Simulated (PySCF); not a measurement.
A PySCF script (with the pyscf-properties extension) for the NMR shieldings of `CCC[CH2][GeH2][PH2]`, C₄H₁₃GeP, on a GFN2-xTB geometry:

```python
import basis_set_exchange as bse
import numpy as np
from pyscf import gto, dft
from pyscf.prop import nmr

atoms = """
C    -2.771119    1.055452    0.036239
C    -1.918791   -0.193905    0.222371
C    -0.425942    0.123411    0.177058
C     0.433006   -1.115395    0.394266
Ge    2.376891   -0.714715    0.317727
P     2.957547    0.176677   -1.726278
H    -2.555038    1.525827   -0.920769
H    -2.568059    1.776566    0.825472
H    -3.829100    0.805125    0.063739
H    -2.157912   -0.657988    1.182522
H    -2.156082   -0.917469   -0.561477
H    -0.183860    0.566358   -0.794468
H    -0.192348    0.866135    0.946008
H     0.200233   -1.860486   -0.369167
H     0.197325   -1.564127    1.360231
H     3.159373   -1.990147    0.546200
H     2.759413    0.167507    1.492574
H     2.437413    1.422596   -1.408191
H     4.227243    0.537830   -1.297103
"""
names = dict.fromkeys(["C", "Ge", "P", "H"], "pcSseg-1")
basis = {el: gto.basis.parse(bse.get_basis(n, elements=[el], fmt="nwchem")) for el, n in names.items()}
mol = gto.M(atom=atoms, basis=basis, charge=0, verbose=0)
mf = dft.RKS(mol, xc="PBE0")
mf.grids.level = 2
mf.grids.alignment = dft.numint.BLKSIZE   # the property module wants whole blocks of grid points
mf.conv_tol = 1e-9
mf.kernel()

calc = nmr.RKS(mf)   # GIAO
C = mf.mo_coeff
Co = C[:, mf.mo_occ > 0]
resp = mf.gen_response(singlet=True, hermi=2)
def vind(x):   # induced exchange potential for any number of trial vectors
    d = np.einsum("pi,xij,qj->xpq", C, 2 * x.reshape(-1, C.shape[1], Co.shape[1]), Co, optimize=True)
    return np.einsum("xpq,pi,qj->xij", resp(d - d.transpose(0, 2, 1)), C, Co, optimize=True).ravel()
mo1, _ = nmr.rhf.solve_mo1(calc, with_cphf=vind)
sigma = calc.kernel(mo1)
for i, s in enumerate(sigma):   # ppm
    w = np.linalg.eigvalsh((s + s.T) / 2)
    print("%2d %-2s iso %8.1f  s11 %8.1f  s22 %8.1f  s33 %8.1f" % (i, mol.atom_pure_symbol(i), w.mean(), *w))
```

**Question.** Give the expected output.

**Answer.** 
```
 0 C  iso    169.9  s11    158.1  s22    163.6  s33    187.8
 1 C  iso    154.5  s11    139.1  s22    151.2  s33    173.2
 2 C  iso    153.1  s11    136.6  s22    147.8  s33    175.0
 3 C  iso    168.3  s11    156.3  s22    167.5  s33    181.1
 4 Ge iso   1488.7  s11   1391.3  s22   1478.2  s33   1596.5
 5 P  iso    633.9  s11    579.9  s22    609.4  s33    712.5
 6 H  iso     30.8  s11     26.4  s22     29.5  s33     36.4
 7 H  iso     30.8  s11     26.6  s22     29.2  s33     36.6
 8 H  iso     30.5  s11     25.7  s22     27.5  s33     38.2
 9 H  iso     30.4  s11     25.4  s22     30.7  s33     35.0
10 H  iso     30.4  s11     25.6  s22     30.6  s33     34.9
11 H  iso     30.6  s11     24.0  s22     33.0  s33     34.7
12 H  iso     30.5  s11     25.0  s22     32.3  s33     34.2
13 H  iso     30.7  s11     25.5  s22     30.5  s33     36.2
14 H  iso     30.7  s11     24.9  s22     30.2  s33     36.9
15 H  iso     27.6  s11     20.7  s22     22.3  s33     39.7
16 H  iso     27.3  s11     20.6  s22     22.4  s33     38.8
17 H  iso     30.6  s11     24.3  s22     29.0  s33     38.4
18 H  iso     30.6  s11     24.6  s22     26.9  s33     40.3
```

These numbers come from an equivalent density-fitted implementation of the same equations, which agrees with the script to about 0.01 ppm for H and up to a few tenths of a ppm for heavy atoms, so last digits may differ.

Relativistic effects, spin–orbit coupling among them, are left out; they matter for Ge and for the light atoms bonded to it.

Size and cost of the density-fitted run: 198 basis functions, 35 s wall time on 1 thread of an Intel Xeon Platinum 8488C, shared host; peak memory 0.95 GiB.
